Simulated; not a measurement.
Results of a calculation; reference values are marked as such.
Species: Ni. Configuration: [Ar] 3d8 4s1.75 4p0.25 (fractional occupations, a model configuration). Level of theory: non-relativistic Kohn-Sham, XLYP, spin-polarised, spherical densities, point nucleus; open shells are filled with parallel spins first (a radial shooting solver on a logarithmic mesh with Libxc functionals).

Unscreened Slater integrals over Kohn-Sham orbitals (eV). They are taken over the spin-up orbitals.

\begin{tabular}{lr}
integral & value \\ \hline
F0(4p,4p) & 5.8288 \\
F2(4p,4p) & 2.8482 \\
F0(4p,4s) & 6.9088 \\
G1(4p,4s) & 3.9861 \\
F0(4p,3d) & 7.9160 \\
F2(4p,3d) & 1.2724 \\
G1(4p,3d) & 0.54604 \\
G3(4p,3d) & 0.41934 \\
F0(4p,3p) & 8.0030 \\
F2(4p,3p) & 0.93541 \\
G0(4p,3p) & 0.19727 \\
G2(4p,3p) & 0.22028 \\
F0(4s,4s) & 8.8493 \\
F0(4s,3d) & 11.381 \\
G2(4s,3d) & 1.2590 \\
F0(4s,3p) & 11.619 \\
G1(4s,3p) & 0.58070 \\
F0(3d,3d) & 25.924 \\
F2(3d,3d) & 11.722 \\
F4(3d,3d) & 7.2439 \\
F0(3d,3p) & 28.372 \\
F2(3d,3p) & 13.201 \\
G1(3d,3p) & 16.308 \\
G3(3d,3p) & 9.8492 \\
F0(3p,3p) & 31.503 \\
F2(3p,3p) & 15.718 \\
\end{tabular}

Derived for the open shells (J is the average intra-shell exchange parameter used in DFT+U). 3d: Racah B = F2/49 - 5 F4/441 = 0.1571 eV, C = 35 F4/441 = 0.5749 eV, C/B = 3.66, F4/F2 = 0.618, J = (F2 + F4)/14 = 1.355 eV. 4p: J = F2/5 = 0.5696 eV.

Run time: the run behind this took 0.16 s on one thread of Arm Neoverse V2. The host was shared with other jobs.
